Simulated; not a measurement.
`C[S][Zn][OH]` and `[OH][Zn][SH]` differ in one atom or group.

PBE0-D4/def2-TZVP geometries, multiplicity 1. Each molecule was computed in one conformer, which needn't be the lowest.

Scalar relativity is left out up to krypton.

| property | `C[S][Zn][OH]` |
| --- | --- |
| HOMO energy (PBE/def2-TZVPP) / eV | -5.67 |
| HOMO–LUMO gap (ωB97M-V/def2-TZVPP) / eV | 9.73 |
| HOMO–LUMO gap (B3LYP/def2-TZVPP) / eV | 5.43 |
| LUMO energy (PBE/def2-TZVPP) / eV | -1.73 |
| size of the dipole moment (B3LYP/def2-TZVPP) / D | 1.91 |
| LUMO energy (ωB97M-V/def2-TZVPP) / eV | 0.69 |

Problem. Give the same properties after the change, and the shifts. (Estimate.)

Solution. Computed: 
```tsv
property	`[OH][Zn][SH]`	shift
HOMO energy (PBE/def2-TZVPP) / eV	-6.29	-0.62
HOMO–LUMO gap (ωB97M-V/def2-TZVPP) / eV	10.30	0.57
HOMO–LUMO gap (B3LYP/def2-TZVPP) / eV	5.92	0.49
LUMO energy (PBE/def2-TZVPP) / eV	-1.87	-0.14
size of the dipole moment (B3LYP/def2-TZVPP) / D	1.49	-0.42
LUMO energy (ωB97M-V/def2-TZVPP) / eV	0.60	-0.09
```

With PBE0 the HOMO falls by 0.65 eV and the LUMO falls by 0.13 eV, so the gap widens by about 0.52 eV. PBE moves the HOMO by -0.62 eV and ωB97M-V by -0.66 eV. Dipoles are sizes alone; their direction can turn.

B3LYP here is the variant with VWN-RPA as its local correlation; programs differ in this.

Positive LUMOs are unbound, so they and the gaps depend on the basis.

Wall times of runs on species here (5 to 8 atoms): PBE0-D4/def2-TZVPP single point (2 runs), 1.9 to 2.1 s each on 2 to 4 threads; B97M-V/def2-TZVPP single point, 4.8 s on 2 threads; PBE0-D4/def2-TZVP relaxation (2 runs), 17 to 35 s each on 2 to 4 threads; PBE0-D4/def2-TZVP vibrational analysis, 43 s on 2 threads. They ran on AMD EPYC 7R13 or Intel Xeon Platinum 8488C. The hosts were shared with other jobs. The program was a development build.
